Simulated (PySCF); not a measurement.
Nuclear quadrupole coupling in Au(NCMe)Me

Au(NCMe)Me, C3H6AuN (singlet state).
Cartesian coordinates in Å at the PBE0-D3(BJ)/def2-SVP level; atoms count from 1:
```xyz
11
C3H6AuN angstrom
Au     0.0112    0.0090   -1.4405
N      0.0114    0.0120    0.6314
C      0.0016    0.0041    1.7848
C     -0.0098   -0.0050    3.2326
H     -0.5526    0.8739    3.6090
H      1.0204    0.0193    3.6160
H     -0.5061   -0.9155    3.5980
C      0.0067    0.0017   -3.4625
H     -1.0239   -0.0132   -3.8538
H      0.5322   -0.8849   -3.8542
H      0.5089    0.8987   -3.8607
```

Field gradients from the PBE0/pcSseg-1 (def2-TZVP on Au) density (PySCF, non-relativistic but for the core potentials past Kr), principal values in atomic units, ordered |Vxx| ≤ |Vyy| ≤ |Vzz|:

```
atom     Vxx     Vyy      Vzz
  N2  0.2851  0.2851  -0.5702
```

**Question.** Find the asymmetry η = (Vxx − Vyy)/Vzz and the couplings χ = eQV/h (234.96 MHz × Q in barn × V in au), with Q(14N) = 0.02044 b.

**Answer.** 
```
atom                  environment  nucleus     η  χzz (MHz)  χxx (MHz)  χyy (MHz)
  N2  nitrogen bonded to Au and C      14N  0.00     -2.738      1.369      1.369
```

The gradient is axial or nearly so (η below 0.05) at N2. 

**Question.** What is Vzz at N2 in SI units (1 au = 9.71736 × 10²¹ V/m²)?

**Answer.** -0.5702 au = -5.541 × 10²¹ V/m².

**Question.** And the gradient at the other heavy atoms, for which no coupling is worked out here?

**Answer.** 
```tsv
atom	environment	Vzz (au)	η
C3	carbon bonded to C and N	-0.383	0.00
C4	carbon bonded to C and 3 H	0.218	0.00
```

**Question.** What couplings would deuterons (Q(2H) = 0.00286 b) have in place of the hydrogens, at this geometry?

**Answer.** 
```json
{"atom": "H5", "bonded to": "C4", "bond length (Å)": "1.099", "Vzz (au)": "0.2861", "η": "0.05", "χzz (kHz)": "192"}
{"atom": "H6", "bonded to": "C4", "bond length (Å)": "1.099", "Vzz (au)": "0.2861", "η": "0.05", "χzz (kHz)": "192"}
{"atom": "H7", "bonded to": "C4", "bond length (Å)": "1.099", "Vzz (au)": "0.2861", "η": "0.05", "χzz (kHz)": "192"}
{"atom": "H9", "bonded to": "C8", "bond length (Å)": "1.103", "Vzz (au)": "0.3007", "η": "0.03", "χzz (kHz)": "202"}
{"atom": "H10", "bonded to": "C8", "bond length (Å)": "1.102", "Vzz (au)": "0.3007", "η": "0.03", "χzz (kHz)": "202"}
{"atom": "H11", "bonded to": "C8", "bond length (Å)": "1.102", "Vzz (au)": "0.3007", "η": "0.03", "χzz (kHz)": "202"}
```

Isolated species at its PBE0-D3(BJ)/def2-SVP geometry, gas phase. Atoms past krypton carry effective core potentials; spin–orbit coupling is left out. The small basis limits the accuracy of the gradients.

These values come from a run that also computed NMR shieldings. Time: 30 s of wall time (with the writing of density and orbital grids). Hardware: an x86-64 server with one thread, shared host.
